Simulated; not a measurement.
Compare A (`[SiH3]C1=CCO1`) with its isomer B (`O=C1CC[SiH2]1`).

Isolated molecules relaxed with PBE0-D4/def2-TZVP; ΔE leaves out vibrations. CBS: MP2 limit from def2 TZ/QZ plus the TZ coupled-cluster correction, frozen cores. DFT in def2-TZVPP. B3LYP here is the variant with VWN-RPA as its local correlation; programs differ in this.

A:

Z-matrix (Å, degrees):
```
C
O 1 1.456
C 1 1.964 2 45.1
C 1 1.497 2 88.2 3 0.0
H 1 1.093 2 110.6 3 118.6
H 1 1.093 2 110.6 3 -118.5
Si 3 1.864 1 171.9 2 0.0
H 4 1.077 1 136.3 2 -180.0
H 7 1.484 3 106.9 1 180.0
H 7 1.485 3 110.3 1 -60.3
H 7 1.485 3 110.3 1 60.2
```

B:

Z-matrix (Å, degrees):
```
C
C 1 1.538
C 1 1.549 2 100.1
H 1 1.096 2 107.6 3 116.7
H 1 1.093 2 113.2 3 -124.6
O 2 1.193 1 128.9 3 162.1
Si 2 1.953 1 89.6 3 -14.3
H 3 1.089 1 114.8 2 136.7
H 3 1.092 1 111.7 2 -99.4
H 7 1.488 2 121.4 1 128.1
H 7 1.489 2 113.3 1 -99.0
```

Which is lower in electronic energy at CCSD(T)/CBS, and by how much? (Estimate.)

Computed: B, by 27.4 kcal/mol.

Give E(B) − E(A) in kcal/mol with ωB97M-V, CCSD/def2-TZVPP, B3LYP, HF/def2-TZVPP, r2SCAN-D4, PBE0-D4, CCSD(T)/def2-TZVPP. (Estimate.)

Computed: ωB97M-V -28.7, CCSD/def2-TZVPP -27.7, B3LYP -27.7, HF/def2-TZVPP -27.9, r2SCAN-D4 -29.1, PBE0-D4 -29.3, CCSD(T)/def2-TZVPP -27.5. None reverses the order clearly.

Largest T1 diagnostic: 0.015.

Wall times of runs on species here (11 atoms): PBE0-D4/def2-TZVPP single point (2 runs), 1.9 to 2 s each; B97M-V/def2-TZVPP single point, 4.8 s; PBE0-D4/def2-TZVP relaxation (2 runs), 18 to 22 s each; PBE0-D4/def2-TZVP vibrational analysis, 2.2 min. They ran on 4 threads of Arm Neoverse V2 or virtual AMD Turin. The hosts were shared, so the times are rough. The program was a development build.
